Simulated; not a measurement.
Species: Ho62+. Configuration: 1s1.75 2s2 2p1 3p0.25 (fractional occupations, a model configuration).

Method: Dirac Kohn-Sham, PBEsol, spin-unpolarised, spherical densities, finite nucleus; open shells fill j = l - 1/2 first; Fermi nuclear charge, rms radius 5.2022 fm; computed with a radial shooting solver on a logarithmic mesh with Libxc functionals.

Energy parts (eV):
| part | energy |
|---|---|
| total | -161411.54 |
| kinetic | 186278.33 |
| electron-nucleus | -351914.55 |
| Hartree | 5883.37 |
| exchange-correlation | -1658.70 |

Orbitals (lengths in bohr, moments of r in powers of bohr; <r^-3> diverges for s and p1/2):
| orbital | occ. | eigenvalue (eV) | <r> | <r^-3> |
|---|---|---|---|---|
| 1s1/2 | 1.75 | -62422.36 | 0.02065 | - |
| 2s1/2 | 2 | -15126.10 | 0.08368 | - |
| 2p1/2 | 1 | -14922.74 | 0.06902 | - |
| 2p3/2 | 0 | -13953.15 | 0.07554 | 13070 |
| 3s1/2 | 0 | -6463.445 | 0.1957 | - |
| 3p1/2 | 0.25 | -6395.345 | 0.1818 | - |
| 3p3/2 | 0 | -6115.961 | 0.1912 | 3942 |
| 3d3/2 | 0 | -6049.632 | 0.1610 | 762.9 |
| 3d5/2 | 0 | -5972.927 | 0.1642 | 663.7 |

The highest occupied level is 3p1/2 at -6395.3 eV. The configuration is held as typed, so some empty levels lie below it. The density falls to 0.001 e/bohr^3 at r = 0.47 bohr. Summed over all electrons, <r^2> = 0.03307 bohr^2, which gives a Langevin (diamagnetic) susceptibility term of -0.0262 x 10^-6 cm^3/mol.

The run behind this took 0.04 s of wall time on one thread of Arm Neoverse V2. The host was shared with other jobs, which can slow a run.
